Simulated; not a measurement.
Values are calculated unless marked as measured or tabulated.
Q: Mean orbital radii <r> (bohr) of the actinium ion Ac2+, [Rn] 7s1, of relativity; Dirac values are averaged over j with weights 2j + 1. Spin-unpolarised spherical Kohn-Sham, PBE, point nucleus unless stated (finite: rms radius 5.6697 fm), a radial shooting solver on a logarithmic mesh with Libxc functionals. A level marked "c x" has the speed of light scaled by that factor.

| shell | non-rel. |
|---|---|
| 3p | 0.1688 |
| 3d | 0.1465 |
| 4s | 0.3822 |
| 4p | 0.3824 |
| 4d | 0.3805 |
| 4f | 0.3719 |
| 5s | 0.8023 |
| 5p | 0.8410 |
| 5d | 0.9508 |
| 6s | 1.784 |
| 6p | 1.994 |
| 7s | 4.055 |

Give the values at the level "Dirac, c x 1.25".

A: 
shell  Dirac, c x 1.25  change of magnitude (%)
3p              0.1616                    -4.25
3d              0.1450                    -1.04
4s              0.3548                    -7.18
4p              0.3687                    -3.59
4d              0.3784                    -0.55
4f              0.3763                    +1.18
5s              0.7489                    -6.66
5p              0.8163                    -2.95
5d              0.9571                    +0.66
6s               1.671                    -6.34
6p               1.957                    -1.85
7s               3.849                    -5.08

Of two timed runs behind this, the shorter needed 0.12 s of wall time and the longer 0.17 s, on one thread of Arm Neoverse V2. The hosts were shared with other jobs.
